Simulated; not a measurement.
`[AlH2][SiH2][SiH2][SiH3]` + CH₃SH → `CS[SiH3]` + `[AlH2][SiH2][SiH3]` at 298.15 K and 1 bar (cleavage of the Si–Si bond).

Gas-phase electronic energies from the program, PBE0-D4/def2-TZVP geometries. CCSD(T)/CBS adds triple-zeta CCSD(T) − MP2 to the extrapolated MP2 energy (def2 sets, frozen cores). This one scheme is used for every species. Each species was taken in one conformer, which may not be the lowest. Close contacts that the SMILES don't draw, and that count in the energies: H···Al 2.01 Å in `[AlH2][SiH2][SiH2][SiH3]`.

```json
{"species": "`[AlH2][SiH2][SiH2][SiH3]`", "CCSD(T)/CBS energy (Eh)": "-1114.63456", "H − E (kJ/mol)": "217.8", "S (J/(mol·K))": "392.1"}
{"species": "CH₃SH", "CCSD(T)/CBS energy (Eh)": "-438.22835", "H − E (kJ/mol)": "133.0", "S (J/(mol·K))": "253.2"}
{"species": "`CS[SiH3]`", "CCSD(T)/CBS energy (Eh)": "-728.52947", "H − E (kJ/mol)": "184.9", "S (J/(mol·K))": "312.0"}
{"species": "`[AlH2][SiH2][SiH3]`", "CCSD(T)/CBS energy (Eh)": "-824.34741", "H − E (kJ/mol)": "165.8", "S (J/(mol·K))": "359.9"}
```

H − E and S are ideal-gas, rigid-rotor, harmonic terms from PBE0-D4/def2-TZVP, for one conformer and one mirror image of each species. 1 Eh = 2625.50 kJ/mol, R = 8.31446 J/(mol·K).

By hand: ΔE, ΔH, ΔS and ΔG.

ΔE = (-728.52947) + (-824.34741) − (-1114.63456) − (-438.22835) = -0.01397 Eh = -36.7 kJ/mol. Δ(H − E) = 184.9 + 165.8 − 217.8 − 133.0 = -0.1, so ΔH = -36.8 kJ/mol. ΔS = 312.0 + 359.9 − 392.1 − 253.2 = 26.6 J/(mol·K). ΔG = -36.8 − 298.15 × (26.6)/1000 = -44.7 kJ/mol.

By hand: the equilibrium constant, and the temperature at which ΔG would vanish if ΔH and ΔS stayed fixed.

log₁₀ K = −ΔG/(RT ln 10) = 7.8. ΔH and −TΔS have one sign here, so there is no such temperature.

ΔH outweighs TΔS. A doubt of 5 kJ/mol in ΔE shifts log₁₀ K by 0.9 here. Other conformers and mirror images would add mixing entropy, several J/(mol·K) or more a flexible species. Modes under 60 cm⁻¹, often nearly free rotors, make the harmonic entropy too high. These are equilibria of isolated gas molecules and say nothing of rates. Largest T1 diagnostic: 0.014 (customary marks: 0.02 for closed shells, 0.045 for open ones).

Wall-clock times of runs on species here (6 to 13 atoms): PBE0-D4/def2-TZVP relaxation (4 runs), 2.7 to 31 s each; PBE0-D4/def2-TZVP vibrational analysis (4 runs), 7.5 s to 4 min each. They ran on 2 to 4 threads of various Arm Neoverse and Intel Xeon processors. The hosts were shared with other jobs. The program was a development build.
